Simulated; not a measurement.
Program: an electronic-structure code. Geometries: PBE0-D4/def2-TZVP. ΔE: electronic, gas phase. CCSD(T)/CBS adds triple-zeta CCSD(T) − MP2 to the extrapolated MP2 energy (def2 sets, frozen cores). This one scheme is used for every species. DFT in def2-TZVPP. B3LYP here is the variant with VWN-RPA as its local correlation; programs differ in this. For Ge outer-core shells are correlated without core-valence functions, which leaves a few kJ/mol of doubt a bond. Scalar relativity is left out up to krypton. Each species was taken in one conformer, which may not be the lowest.

Consider the formal exchange of groups at a Ge–B bond: `C[BH][GeH2][CH3]` + `[SiH3]P` → `[CH3][GeH2][SiH2]P` + `BC`.

```tsv
level	ΔE (kJ/mol)	difference from CCSD(T)/CBS
PBE-D4	-30.7	-2.3
r2SCAN-D4	-29.6	-1.2
PBE0-D4	-31.9	-3.5
r2SCAN	-28.5	-0.1
B3LYP	-25.8	2.6
CCSD/def2-TZVPP	-26.2	2.2
CCSD(T)/def2-TZVPP	-27.1	1.3
SCS-MP2/def2-QZVPP	-28.8	-0.4
MP2/CBS(def2)	-31.5	-3.1
CCSD/CBS(def2)	-27.5	0.9
CCSD(T)/CBS	-28.4	0
```

Largest T1 diagnostic among the species: 0.013.

The D4 term adds −5.3 kJ/mol with B3LYP and −3.2 kJ/mol with PBE0; it sums over pairs of atoms, weighted by their polarisabilities, and B3LYP, whose exchange is more repulsive, gets the larger term.

CCSD(T)/CBS has its own doubt, a few kJ/mol and more with outer-core shells, so smaller differences from it don't rank the levels.

Wall times of runs on species here (7 to 13 atoms): PBE-D4/def2-TZVPP single point (4 runs), 1.5 to 17 s each; CCSD(T)/def2-TZVPP single point (4 runs), 7 s to 13 min each. They ran on 2 to 4 threads of AMD EPYC or Arm Neoverse V1 (where recorded). Some hosts were shared with other jobs. The program was a development build.
